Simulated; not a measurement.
Consider the formal exchange of groups at a Ge–C bond: `C[C](F)(F)[GeH3]` + `C=CCl` → `C=[CH][GeH3]` + `CC(F)(F)Cl`.

Calculated with an electronic-structure code (gas phase, PBE0-D4/def2-TZVP geometries, no zero-point term in ΔE). CCSD(T)/CBS is the MP2 limit (def2-TZVPP, def2-QZVPP) plus CCSD(T) − MP2 in def2-TZVPP, frozen cores. This one scheme is used for every species. DFT in def2-TZVPP. For Ge outer-core shells are correlated without core-valence functions, which leaves a few kJ/mol of doubt a bond. Scalar relativity is left out up to krypton.

```json
{"level": "PBE-D4", "ΔE (kcal/mol)": "-4.9", "difference from CCSD(T)/CBS": "1.6"}
{"level": "PBE0-D4", "ΔE (kcal/mol)": "-6.2", "difference from CCSD(T)/CBS": "0.3"}
{"level": "B2PLYP", "ΔE (kcal/mol)": "-6.2", "difference from CCSD(T)/CBS": "0.3"}
{"level": "PBE", "ΔE (kcal/mol)": "-5.0", "difference from CCSD(T)/CBS": "1.5"}
{"level": "r2SCAN", "ΔE (kcal/mol)": "-6.3", "difference from CCSD(T)/CBS": "0.2"}
{"level": "PBE0", "ΔE (kcal/mol)": "-6.2", "difference from CCSD(T)/CBS": "0.3"}
{"level": "HF/def2-QZVPP", "ΔE (kcal/mol)": "-8.3", "difference from CCSD(T)/CBS": "-1.8"}
{"level": "MP2/def2-QZVPP", "ΔE (kcal/mol)": "-7.3", "difference from CCSD(T)/CBS": "-0.8"}
{"level": "MP2/CBS(def2)", "ΔE (kcal/mol)": "-7.0", "difference from CCSD(T)/CBS": "-0.5"}
{"level": "CCSD/CBS(def2)", "ΔE (kcal/mol)": "-6.5", "difference from CCSD(T)/CBS": "0.0"}
{"level": "CCSD(T)/CBS", "ΔE (kcal/mol)": "-6.5", "difference from CCSD(T)/CBS": "0"}
```

Largest T1 diagnostic among the species: 0.012.

In def2-TZVPP, CCSD(T) changes the Hartree–Fock value by +1.2 kcal/mol (the triples alone add −0.0 kcal/mol) and MP2 changes it by +0.8 kcal/mol. From PBE to PBE0 (25 % exact exchange), in def2-TZVPP and without D4, ΔE moves by −1.3 kcal/mol.

CCSD(T)/CBS has its own doubt, a few kJ/mol and more with outer-core shells, so smaller differences from it don't rank the levels.

Wall times of runs on species here (6 to 11 atoms): PBE-D4/def2-TZVPP single point (4 runs), 0.55 to 2.8 s each on 2 to 4 threads; PBE0-D4/def2-TZVP relaxation (4 runs), 4.2 to 30 s each on 2 to 4 threads; CCSD(T)/def2-QZVPP single point, 41 s on 4 threads; PBE0-D4/def2-TZVP vibrational analysis (3 runs), 15 s to 2 min each on 2 to 4 threads. They ran on various Arm Neoverse and Intel Xeon processors (where recorded). Some hosts were shared, so the times are rough. The program was a development build.
